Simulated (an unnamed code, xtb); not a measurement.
# Two structures of C2H5FMg

Structure I: a singlet given by its coordinates. Structure II: `C[CH2][Mg][F]`, a singlet. Both are gas-phase species (loosely bound parts included), relaxed with BLYP-D3(BJ)/def2-SVP.

I (Å):

```yaml
atoms:
  - { symbol: C, position_ang: [-0.4876, 1.5313, 0.2433] }
  - { symbol: C, position_ang: [0.0143, 2.3105, -0.7398] }
  - { symbol: F, position_ang: [-2.4630, 0.0646, -1.7936] }
  - { symbol: Mg, position_ang: [-0.7069, 0.0341, -2.1479] }
  - { symbol: H, position_ang: [-1.5723, 1.4427, 0.4084] }
  - { symbol: H, position_ang: [0.1739, 0.9561, 0.9119] }
  - { symbol: H, position_ang: [1.0978, 2.4056, -0.9136] }
  - { symbol: H, position_ang: [-0.6493, 2.9089, -1.3873] }
  - { symbol: H, position_ang: [0.7347, -0.4138, -2.9278] }
```

Close contacts (Å): C1–C2 1.35, C2–Mg4 2.77, F3–Mg4 1.79, C1–H5 1.10, C1–H6 1.10, C2–H7 1.10, C2–H8 1.10, Mg4–H9 1.70.

II (Å):

```xyz
9

C    -0.5387    0.5892    0.0467
C    -0.0376    0.9492   -1.3729
F    -1.2158    4.4018   -2.7346
Mg   -0.6762    2.8212   -2.1119
H    -1.6473    0.5528    0.1037
H    -0.2034    1.3241    0.8091
H    -0.1715   -0.4063    0.3834
H    -0.3583    0.1717   -2.1014
H     1.0747    0.9369   -1.4014
```

**Question.** Estimate which is lower in electronic energy at CCSD(T)/def2-TZVP, and by roughly how much.

**Answer.** The CCSD(T)/def2-TZVP calculation puts structure II lower, by 19.2 kcal/mol.

Level by level:

```tsv
level	geometry	E(II) − E(I) (kcal/mol)	departure from the last row (kcal/mol)	job, with rough time for the two
BLYP-D3(BJ)/def2-SVP	BLYP-D3(BJ)/def2-SVP	−16.9	+2.3	optimisation, 40 s
HF/def2-TZVP	BLYP-D3(BJ)/def2-SVP	−12.9	+6.3	part of the CCSD(T) run
MP2/def2-TZVP	BLYP-D3(BJ)/def2-SVP	−22.0	−2.8	part of the CCSD(T) run
CCSD(T)/def2-TZVP	BLYP-D3(BJ)/def2-SVP	−19.2		single point, 80 s
```

The levels shown agree on the order. The largest departure from CCSD(T)/def2-TZVP is that of HF/def2-TZVP, 6.3 kcal/mol. Levels run at GFN2-xTB geometries aren't shown.

With harmonic frequencies from BLYP-D3(BJ)/def2-SVP (ideal gas, rigid rotor, one conformer each, 298.15 K, 1 atm): on the last row, ΔE + ΔZPE = −15.4 kcal/mol. A mode under 50 cm⁻¹ makes harmonic enthalpies and free energies unreliable, so none is given.

The correlated steps freeze 4 core orbitals; the last core shell of Mg is correlated, in a basis made for valence electrons. Run with the unnamed code; the last row on 2 threads of Arm Neoverse V2 on a shared host.
